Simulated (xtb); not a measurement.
xtb input (GFN2-xTB):

```bash
xtb mol.xyz --gfn 2 --sp --chrg 0 --uhf 1
```
mol.xyz:
```
4

I     -1.81007967     0.09986649     0.02018407
C     -0.01622876    -0.88569024    -0.19891728
I      1.81254116     0.03414637     0.01725330
H     -0.03308665    -1.78854005    -0.79067678
```

Output:

```
-----------------------------------------------------------
     |                   =====================                   |
     |                           x T B                           |
     |                   =====================                   |
     |                         S. Grimme                         |
     |          Mulliken Center for Theoretical Chemistry        |
     |                    University of Bonn                     |
      -----------------------------------------------------------

   xtb is free software: you can redistribute it and/or modify it under
   the terms of the GNU Lesser General Public License as published by
   the Free Software Foundation, either version 3 of the License, or
   (at your option) any later version.

   xtb is distributed in the hope that it will be useful,
   but WITHOUT ANY WARRANTY; without even the implied warranty of
   MERCHANTABILITY or FITNESS FOR A PARTICULAR PURPOSE.  See the
   GNU Lesser General Public License for more details.

   Cite this work as:
   * C. Bannwarth, E. Caldeweyher, S. Ehlert, A. Hansen, P. Pracht,
     J. Seibert, S. Spicher, S. Grimme, WIREs Comput. Mol. Sci., 2020, 11,
     e01493. DOI: 10.1002/wcms.1493

   for GFN2-xTB:
   * C. Bannwarth, S. Ehlert and S. Grimme., J. Chem. Theory Comput., 2019,
     15, 1652-1671. DOI: 10.1021/acs.jctc.8b01176
   for GFN1-xTB:
   * S. Grimme, C. Bannwarth, P. Shushkov, J. Chem. Theory Comput., 2017,
     13, 1989-2009. DOI: 10.1021/acs.jctc.7b00118
   for GFN0-xTB:
   * P. Pracht, E. Caldeweyher, S. Ehlert, S. Grimme, ChemRxiv, 2019, preprint.
     DOI: 10.26434/chemrxiv.8326202.v1
   for GFN-FF:
   * S. Spicher and S. Grimme, Angew. Chem. Int. Ed., 2020, 59, 15665-15673.
     DOI: 10.1002/anie.202004239

   for ALPB and GBSA implicit solvation:
   * S. Ehlert, M. Stahn, S. Spicher, S. Grimme, J. Chem. Theory Comput.,
     2021, 17, 4250-4261. DOI: 10.1021/acs.jctc.1c00471

   for ddCOSMO and CPCM-X implicit solvation:
   * M. Stahn, S. Ehlert, S. Grimme, J. Phys. Chem. A,
     2023, XX, XXXX-XXXX. DOI: 10.1021/acs.jpca.3c04382

   for DFT-D4:
   * E. Caldeweyher, C. Bannwarth and S. Grimme, J. Chem. Phys., 2017,
     147, 034112. DOI: 10.1063/1.4993215
   * E. Caldeweyher, S. Ehlert, A. Hansen, H. Neugebauer, S. Spicher,
     C. Bannwarth and S. Grimme, J. Chem. Phys., 2019, 150, 154122.
     DOI: 10.1063/1.5090222
   * E. Caldeweyher, J.-M. Mewes, S. Ehlert and S. Grimme, Phys. Chem. Chem. Phys.
     2020, 22, 8499-8512. DOI: 10.1039/D0CP00502A

   for sTDA-xTB:
   * S. Grimme and C. Bannwarth, J. Chem. Phys., 2016, 145, 054103.
     DOI: 10.1063/1.4959605

   in the mass-spec context:
   * V. Asgeirsson, C. Bauer and S. Grimme, Chem. Sci., 2017, 8, 4879.
[...]
        23                          0.5104958              13.8913
      -------------------------------------------------------------
                  HL-Gap            0.0952929 Eh            2.5931 eV
             Fermi-level           -0.3523422 Eh           -9.5877 eV

 SCC (total)                   0 d,  0 h,  0 min,  0.004 sec
 SCC setup                      ...        0 min,  0.000 sec (  3.073%)
 Dispersion                     ...        0 min,  0.000 sec (  0.819%)
 classical contributions        ...        0 min,  0.000 sec (  0.524%)
 integral evaluation            ...        0 min,  0.001 sec ( 15.328%)
 iterations                     ...        0 min,  0.002 sec ( 59.080%)
 molecular gradient             ...        0 min,  0.001 sec ( 17.831%)
 printout                       ...        0 min,  0.000 sec (  2.993%)

         :::::::::::::::::::::::::::::::::::::::::::::::::::::
         ::                     SUMMARY                     ::
         :::::::::::::::::::::::::::::::::::::::::::::::::::::
         :: total energy             -10.185638118317 Eh    ::
         :: gradient norm              0.010888971185 Eh/a0 ::
         :: HOMO-LUMO gap              2.593052164896 eV    ::
         ::.................................................::
         :: SCC energy               -10.227934406272 Eh    ::
         :: -> isotropic ES            0.000891411348 Eh    ::
         :: -> anisotropic ES          0.000917989134 Eh    ::
         :: -> anisotropic XC          0.000918358815 Eh    ::
         :: -> dispersion             -0.003130464383 Eh    ::
         :: repulsion energy           0.042296287955 Eh    ::
         :: add. restraining           0.000000000000 Eh    ::
         :: total charge              -0.000000000000 e     ::
         :::::::::::::::::::::::::::::::::::::::::::::::::::::

           -------------------------------------------------
          |                Property Printout                |
           -------------------------------------------------

    * Orbital Energies and Occupations

         #    Occupation            Energy/Eh            Energy/eV
      -------------------------------------------------------------
         1        2.0000           -0.7689243             -20.9235
         2        2.0000           -0.7611506             -20.7120
         3        2.0000           -0.6037222             -16.4281
         4        2.0000           -0.5263540             -14.3228
         5        2.0000           -0.5134091             -13.9706
         6        2.0000           -0.4719484             -12.8424
         7        2.0000           -0.4383397             -11.9278
         8        2.0000           -0.4337429             -11.8027
         9        2.0000           -0.4308509             -11.7240
        10        1.0000           -0.3579370              -9.7400 (HOMO)
        11                         -0.2626441              -7.1469 (LUMO)
        12                         -0.2012600              -5.4766
Note: The following floating-point exceptions are signalling: IEEE_DENORMAL
normal termination of xtb
        13                         -0.0198705              -0.5407
        14                         -0.0160864              -0.4377
        15                         -0.0127310              -0.3464
        16                         -0.0082634              -0.2249
        17                          0.0012430               0.0338
        18                          0.0269326               0.7329
        19                          0.0379546               1.0328
        20                          0.0649280               1.7668
        21                          0.1897066               5.1622
       ...                                ...                  ...
        23                          0.5104958              13.8913
      -------------------------------------------------------------
                  HL-Gap            0.0952929 Eh            2.5931 eV
             Fermi-level           -0.3523422 Eh           -9.5877 eV

     #   Z          covCN         q      C6AA      α(0)
     1  53 I        1.337    -0.033   374.335    33.399
     2   6 C        2.848    -0.003    28.087     8.686
     3  53 I        1.337    -0.033   374.335    33.399
     4   1 H        0.935     0.068     2.105     2.269

 Mol. C6AA /au·bohr⁶  :       2063.814928
 Mol. C8AA /au·bohr⁸  :     163464.837727
 Mol. α(0) /au        :         77.752785

Wiberg/Mayer (AO) data.
largest (>0.10) Wiberg bond orders for each atom

 ---------------------------------------------------------------------------
     #   Z sym  total        # sym  WBO       # sym  WBO       # sym  WBO
 ---------------------------------------------------------------------------
     1  53 I    1.358 --     2 C    1.246
     2   6 C    3.459 --     3 I    1.246     1 I    1.246     4 H    0.967
     3  53 I    1.358 --     2 C    1.246
     4   1 H    0.995 --     2 C    0.967
 ---------------------------------------------------------------------------

Topologies differ in total number of bonds
Writing topology from bond orders to xtbtopo.mol

molecular dipole:
                 x           y           z       tot (Debye)
 q only:       -0.004      -0.234      -0.103
   full:       -0.010      -0.514      -0.276       1.482
molecular quadrupole (traceless):
                xx          xy          yy          xz          yz          zz
 q only:       -1.225       0.042       1.075       0.010       0.513       0.150
  q+dip:       -7.326       0.208       4.075       0.029       1.150       3.250
   full:       -5.685       0.163       3.261       0.023       0.888       2.424

           -------------------------------------------------
          | TOTAL ENERGY              -10.185638118317 Eh   |
          | GRADIENT NORM               0.010888971185 Eh/α |
          | HOMO-LUMO GAP               2.593052164896 eV   |
           -------------------------------------------------

------------------------------------------------------------------------
------------------------------------------------------------------------
 total:
 SCF:
```
